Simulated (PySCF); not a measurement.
4-methoxyphenylboronic acid, C7H9BO3.
Geometry (PBE0-D3(BJ)/def2-SVP, Å), atoms numbered from 1 in this order:
```xyz
20
C7H9BO3 angstrom
C      3.141   -0.544   -0.514
O      2.118   -1.443   -0.192
C      0.852   -0.989   -0.116
C     -0.127   -1.934    0.226
C     -1.454   -1.554    0.326
C     -1.865   -0.228    0.091
B     -3.376    0.160    0.217
O     -3.862    1.417   -0.012
O     -4.265   -0.807    0.576
C     -0.869    0.693   -0.249
C      0.475    0.338   -0.357
H      3.002   -0.104   -1.517
H      3.217    0.274    0.224
H      4.077   -1.117   -0.505
H      0.192   -2.962    0.409
H     -2.209   -2.297    0.595
H     -3.184    2.048   -0.267
H     -5.161   -0.457    0.619
H     -1.126    1.741   -0.443
H      1.214    1.093   -0.625
```

Method: PBE0-D3(BJ)/def2-SVP geometry optimisation, gas phase in PySCF.

Take the most abundant isotopes and a rigid rotor. The values belong to one conformer with, in the numbering `[CH3:1][O:2][c:3]1[cH:4][cH:5][c:6]([B:7]([OH:8])[OH:9])[cH:10][cH:11]1`, C1–O2–C3–C4 -179°, C6–B7–O8–H 0°, C6–B7–O9–H 180°.

**Question.** Give the principal moments of inertia and the rotational constants in cm⁻¹.

**Answer.** Ia = 151.67, Ib = 938.85, Ic = 1087.24 u·Å²; 505379 MHz·u·Å²/I gives 3332, 538.3 and 464.8 MHz, that is A = 0.11114, B = 0.01796, C = 0.01550 cm⁻¹.

**Question.** What kind of rotor is it?

**Answer.** A near-prolate asymmetric top; Ray's κ = -0.949.

**Question.** Is it planar, by Δ = Ic − Ia − Ib?

**Answer.** Not planar: Δ = Ic − Ia − Ib = -3.28 u·Å². For a rigid frame Δ = −2 Σ m c², so Σ m c² = 1.64 u·Å² lies off the ab plane: 1.63 from hydrogen and 0.01 from heavier atoms. The atom farthest from that plane is 0.92 Å away.

**Question.** Give the other two planar moments, Paa and Pbb, and the rms extents of the mass along the axes.

**Answer.** Paa = Σ m a² = (Ib + Ic − Ia)/2 = 937.21 and Pbb = Σ m b² = (Ia + Ic − Ib)/2 = 150.03 u·Å². With the mass M = 152.06 u, the rms extents √(P/M) along a, b and c are 2.48, 0.99, 0.10 Å.

**Question.** Where do the levels up to J = 3 lie, in MHz?

**Answer.** Above 0(0,0):
J = 1: 1(0,1) 1003, 1(1,1) 3797, 1(1,0) 3870
J = 2: 2(0,2) 3008, 2(1,2) 5730, 2(1,1) 5950, 2(2,1) 14331, 2(2,0) 14333
J = 3: 3(0,3) 6012, 3(1,3) 8628, 3(1,2) 9069, 3(2,2) 17340, 3(2,1) 17348, 3(3,1) 31494, 3(3,0) 31494
Those of J = 1 are B + C, A + C and A + B.

**Question.** Predict some low-J microwave lines.

**Answer.** The dipole components are |μa| = 1.35 D, |μb| = 2.33 D, |μc| = 0.01 D. Intensities carry the squares of the components, which stand as 0.34 : 1.00 : 0.00 (a : b : c). Some lines, for components of 0.1 D or more:

```json
{"type": "a", "branch": "R", "J(Ka,Kc)": "1(0,1) ← 0(0,0)", "MHz": "1003", "lower level (cm⁻¹)": "0.000"}
{"type": "a", "branch": "R", "J(Ka,Kc)": "2(1,2) ← 1(1,1)", "MHz": "1933", "lower level (cm⁻¹)": "0.127"}
{"type": "a", "branch": "R", "J(Ka,Kc)": "2(0,2) ← 1(0,1)", "MHz": "2005", "lower level (cm⁻¹)": "0.033"}
{"type": "a", "branch": "R", "J(Ka,Kc)": "2(1,1) ← 1(1,0)", "MHz": "2080", "lower level (cm⁻¹)": "0.129"}
{"type": "b", "branch": "Q", "J(Ka,Kc)": "1(1,0) ← 1(0,1)", "MHz": "2867", "lower level (cm⁻¹)": "0.033"}
{"type": "b", "branch": "Q", "J(Ka,Kc)": "2(1,1) ← 2(0,2)", "MHz": "2942", "lower level (cm⁻¹)": "0.100"}
{"type": "b", "branch": "R", "J(Ka,Kc)": "1(1,1) ← 0(0,0)", "MHz": "3797", "lower level (cm⁻¹)": "0.000"}
{"type": "b", "branch": "R", "J(Ka,Kc)": "2(1,2) ← 1(0,1)", "MHz": "4726", "lower level (cm⁻¹)": "0.033"}
{"type": "b", "branch": "Q", "J(Ka,Kc)": "2(2,0) ← 2(1,1)", "MHz": "8383", "lower level (cm⁻¹)": "0.198"}
{"type": "b", "branch": "Q", "J(Ka,Kc)": "2(2,1) ← 2(1,2)", "MHz": "8602", "lower level (cm⁻¹)": "0.191"}
{"type": "b", "branch": "R", "J(Ka,Kc)": "2(2,1) ← 1(1,0)", "MHz": "10461", "lower level (cm⁻¹)": "0.129"}
{"type": "b", "branch": "R", "J(Ka,Kc)": "2(2,0) ← 1(1,1)", "MHz": "10536", "lower level (cm⁻¹)": "0.127"}
```

Whether it is a minimum is left open (no frequencies). Zero-point vibration and centrifugal distortion are left out. A rigid rotor knows nothing of internal rotation, which can split or shift real lines. Quadrupole hyperfine structure (11B) is left out.

Cost: the PBE0-D3(BJ)/def2-SVP geometry optimisation behind this (20 atoms in its input) took 2 min on one thread of Arm Neoverse V1, with a peak memory of 0.91 GiB. The host was shared, so the time is rough.
